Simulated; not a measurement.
Input (B3LYP-D3(BJ)/def2-TZVP):

Input:
```yaml
crystal:
  periodic: [false, false, false]
  atoms:
    - {symbol: Y, position_ang: [0.47372103, -0.51188656, 0.59236111]}
    - {symbol: O, position_ang: [0.82078945, 0.34156905, -1.04350525]}
    - {symbol: O, position_ang: [-1.28622547, 0.12108986, 0.42670109]}
basis:
  gaussian:
    orbitals: def2-TZVP
hamiltonian:
  xc: b3lyp
  dispersion: d3bj
magnetization: {spin_polarized: true, initial_magnetization: 1}
relax: {f_tol: 0.002, max_steps: 150}
```

End of the output:

```
relax step   6: F+E_penalty+E_count = -5138.58881015 eV  Δ(F+E_penalty+E_count) = -3.203e-3 eV  max|allowed force component| = 1.034e-2 eV/Å  Δτ_max = 0.0149 Å  (48 SCF iters, accepted)
these checks for a lower state are left out or cut short: starts, cluster_reference, orbital_swaps, neighbouring_geometries, increment
integrals: 0.03 GiB planned
669 factors; their error is unknown
mean field: 0.34 GiB planned
mean field -5138.49672137 eV, -188.8362715122 hartree, gradient 1.4e-5 eV, S^2 0.774117; 0 other end points of the search recorded, 0 dependent functions left out
the calculation of the forces begins
reference -5138.49697937 eV, -188.8362809933 hartree; 14, 13 occupied and 88, 89 virtual orbitals, 669 factors
relax step   7: F+E_penalty+E_count = -5138.58886013 eV  Δ(F+E_penalty+E_count) = -4.998e-5 eV  max|allowed force component| = 2.091e-3 eV/Å  Δτ_max = 0.0045 Å  (47 SCF iters, accepted)
these checks for a lower state are left out or cut short: starts, cluster_reference, orbital_swaps, neighbouring_geometries, increment
integrals: 0.03 GiB planned
669 factors; their error is unknown
mean field: 0.34 GiB planned
mean field -5138.49672642 eV, -188.8362716977 hartree, gradient 2.5e-5 eV, S^2 0.774093; 0 other end points of the search recorded, 0 dependent functions left out
the calculation of the forces begins
reference -5138.49698442 eV, -188.8362811790 hartree; 14, 13 occupied and 88, 89 virtual orbitals, 669 factors
relax step   8: F+E_penalty+E_count = -5138.58886087 eV  Δ(F+E_penalty+E_count) = -7.349e-7 eV  max|allowed force component| = 2.489e-4 eV/Å  Δτ_max = 0.0006 Å  (39 SCF iters, accepted)
integrals: 0.03 GiB planned
669 factors; their error is unknown
mean field: 0.34 GiB planned
mean field evaluation 96: about -5138.4967 eV, gradient 2.5e-5 eV
mean field evaluation 128: about -5137.5391 eV, gradient 6.3e0 eV
mean field -5138.49672642 eV, -188.8362716977 hartree, gradient 2.5e-5 eV, S^2 0.774093; 6 other end points of the search recorded, 0 dependent functions left out
the calculation of the forces begins
reference -5138.49698442 eV, -188.8362811790 hartree; 14, 13 occupied and 88, 89 virtual orbitals, 669 factors
Total energy: -5138.58911887 eV, -188.8396670576 hartree
Atom 0 at     0.304266    -0.333620     0.376310 Å, force    -0.000171    -0.000082     0.000229 eV/Å
Atom 1 at     1.242423     0.287689    -1.170560 Å, force     0.000175     0.000093    -0.000249 eV/Å
Atom 2 at    -1.538404    -0.003297     0.769807 Å, force    -0.000004    -0.000011     0.000020 eV/Å
Dipole moment:     0.693617    -0.729904     0.884717 e Å
```

The spin state was set by rule; other spins were not relaxed.
